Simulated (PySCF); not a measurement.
A GIAO shielding run with PySCF (density fitting, non-relativistic, gas phase) on SMILES FB(F)CCBr, C2H4BBrF2:

```
$ OMP_NUM_THREADS=1 python probes_run.py task.json out

{"job": {"kind": "nmr", "xc": "KT2", "basis": "pcSseg-2", "pop": false}, "charge": 0, "multiplicity": 1}
F      1.327144    -0.232928    -1.742542
B      1.414257     0.261707    -0.520813
F      2.591828     0.735325    -0.160705
C      0.192714     0.304132     0.459564
C     -1.030889    -0.435391    -0.028819
Br    -2.518908    -0.307172     1.222559
H      0.521310    -0.077503     1.440936
H     -0.040533     1.369872     0.638172
H     -0.844090    -1.509891    -0.154690
H     -1.405389    -0.036766    -0.980331
```

Hardware: 1 thread of an Arm Neoverse N1, shared host.

Question: How large is the calculation?

Answer: 74 electrons, 299 basis functions and 926 auxiliary functions.

Question: How long does it take, and how much memory does it need?

Answer: 80 s of wall time, with 13 SCF cycles; peak memory 1.2 GiB. Times on a shared host scatter by some tens of per cent.

Question: And these other runs on the same molecule and hardware: GIAO shielding at B3LYP/pcSseg-2; GIAO shielding at B97-D/pcSseg-2; GIAO shielding at BLYP/pcSseg-2; GIAO shielding at BP86/pcSseg-2; GIAO shielding at HF/pcSseg-2; GIAO shielding at KT3/pcSseg-2?

Answer: B3LYP/pcSseg-2: 299 functions, 69 s; B97-D/pcSseg-2: 299 functions, 78 s; BLYP/pcSseg-2: 299 functions, 80 s; BP86/pcSseg-2: 299 functions, 81 s; HF/pcSseg-2: 299 functions, 44 s; KT3/pcSseg-2: 299 functions, 81 s.
